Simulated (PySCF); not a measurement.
Simulated absorption spectrum

Compound: C₃H₇NO₂Si.
InChI=1S/C3H7NO2Si/c1-3(4-2)6-7-5/h5H,1-2,7H2

Computed, not measured: TDDFT CAM-B3LYP/def2-SVPD, vertical, gas phase, core orbitals frozen in the response in PySCF 2.14.0, density-fitted response routines. The structure is a single GFN2-xTB conformer in the gas phase; no vibrational or solvent corrections. Torsions of this conformer, `[CH2:1]=[N:2][C:3](=[CH2:4])[O:5][SiH2:6][OH:7]`: C1–N2–C3–C4 43°, N2–C3–O5–Si6 -4°, C3–O5–Si6–O7 179°, H–O7–Si6–O5 179°.

Computed states:

```csv
state,E (eV),f
S1,4.32,0.063
S2,5.16,0.043
S3,6.42,0.027
S4,6.76,0.012
S5,7.13,0.199
S6,7.17,0.045
S7,7.30,0.0086
S8,7.48,0.035
```

Broadening: Gaussians 0.4 eV wide at half height, area fixed by f = 4.319×10⁻⁹ ∫ε dν̃. The cross-section is σ = 3.8235×10⁻²¹ ε cm², given in Mb (10⁻¹⁸ cm²). The width is an assumption, not a result. The curve ends short of the highest state used, and states not computed would add to its high-energy end.

(1) What does the envelope look like, and where are its maxima?

(2) Does any computed singlet lie in the visible range?

(3) Coming from long wavelengths, where does ε first pass 100 L mol⁻¹ cm⁻¹?

(4) On this curve, what absorbance would a 10⁻³ mol/L sample give at 254 nm over a 1 cm path?

Results:

(1) 
```
λ (nm)  σ (Mb)
 180.3   22.49
 185.5    6.77
 190.8    7.20
 196.1    5.91
 201.4    2.04
 206.6    0.32
 211.9    0.03
 217.2    0.06
 222.5    0.60
 227.8    2.84
 233.0    7.17
 238.3   10.83
 243.6   10.20
 248.9    6.36
 254.1    2.88
 259.4    1.31
 264.7    1.86
 270.0    4.57
 275.2    9.02
 280.5   13.73
 285.8   16.25
 291.1   15.33
 296.4   11.81
 301.6    7.66
 306.9    4.20
 312.2    1.99
 317.5    0.83
 322.7    0.31
 328.0    0.10
 333.3    0.03
```

Maxima: 287 nm (4.32 eV), ε about 4300, made up of S1 (100%); 240 nm (5.16 eV), ε about 2900, made up of S2 (100%); 192 nm (6.45 eV), ε about 1900, made up of S3 (92%) (ε in L mol⁻¹ cm⁻¹; maxima over ε = 5, shares over 10%). At its high-energy end, 6.88 eV, the curve is still rising (ε about 6000, from S4, S5 and S6).

(2) No computed singlet lies in the visible range (380 to 750 nm); the lowest, at 287 nm, stands 1.06 eV above its violet end (3.26 eV); a Tamm–Dancoff triplet lies at 402 nm, without intensity as long as spin–orbit coupling is left out.

(3) At about 322 nm (3.85 eV), 0.47 eV below S1.

(4) 254 nm is 4.881 eV, where ε is about 770 L mol⁻¹ cm⁻¹, so A = ε c l ≈ 0.77 (Beer–Lambert, with the gas-phase spectrum and the assumed width).

Cost: the TDDFT CAM-B3LYP/def2-SVPD run behind this (14 atoms in its input) took 48 s (wall time) on one thread of Arm Neoverse V1, with a peak memory of 0.92 GiB. The host was shared, so the time is rough.
